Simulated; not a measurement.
`C=[CH][Zn][CH]=C` + CH₄ → `C=[CH][Zn][CH3]` + `C=C` at 298.15 K and 1 bar (formal exchange of groups at a Zn–C bond).

Calculated with an electronic-structure code (gas phase, PBE0-D4/def2-TZVP geometries, no zero-point term in ΔE). CCSD(T)/CBS adds triple-zeta CCSD(T) − MP2 to the extrapolated MP2 energy (def2 sets, frozen cores). This one scheme is used for every species. Scalar relativity is left out up to krypton. Each species was taken in one conformer, which may not be the lowest.

```
           species  CCSD(T)/CBS energy (Eh)  H − E (kJ/mol)  S (J/(mol·K))
`C=[CH][Zn][CH]=C`              -1934.13426           239.6          359.3
               CH₄                -40.46206           127.4          186.2
 `C=[CH][Zn][CH3]`              -1896.11290           221.2          344.3
             `C=C`                -78.48111           144.6          218.9
```

H − E and S are ideal-gas, rigid-rotor, harmonic terms from PBE0-D4/def2-TZVP, for one conformer and one mirror image of each species. 1 Eh = 2625.50 kJ/mol, R = 8.31446 J/(mol·K).

Question: By hand: ΔE, ΔH, ΔS and ΔG.

Answer: ΔE = (-1896.11290) + (-78.48111) − (-1934.13426) − (-40.46206) = 0.00231 Eh = 6.1 kJ/mol. Δ(H − E) = 221.2 + 144.6 − 239.6 − 127.4 = -1.2, so ΔH = 4.9 kJ/mol. ΔS = 344.3 + 218.9 − 359.3 − 186.2 = 17.7 J/(mol·K). ΔG = 4.9 − 298.15 × (17.7)/1000 = -0.4 kJ/mol.

Question: By hand: the equilibrium constant, and the temperature at which ΔG would vanish if ΔH and ΔS stayed fixed.

Answer: log₁₀ K = −ΔG/(RT ln 10) = 0.1. ΔG = 0 at ΔH/ΔS = 277 K, though so small a ΔH makes that figure unsure.

TΔS isn't small against ΔH here. The sign of ΔG lies within the doubt. A doubt of 5 kJ/mol in ΔE shifts log₁₀ K by 0.9 here. Other conformers and mirror images would add mixing entropy, several J/(mol·K) or more a flexible species. Modes under 60 cm⁻¹, often nearly free rotors, make the harmonic entropy too high. These are equilibria of isolated gas molecules and say nothing of rates. Largest T1 diagnostic: 0.014 (customary marks: 0.02 for closed shells, 0.045 for open ones).

Wall-clock times of runs on species here (5 to 11 atoms): PBE0-D4/def2-TZVP relaxation (4 runs), 0.85 to 97 s each; PBE0-D4/def2-TZVP vibrational analysis (4 runs), 1.7 s to 3.4 min each. They ran on 2 to 4 threads of various AMD EPYC and Arm Neoverse processors (where recorded). Some hosts were shared, and the program was a development build.
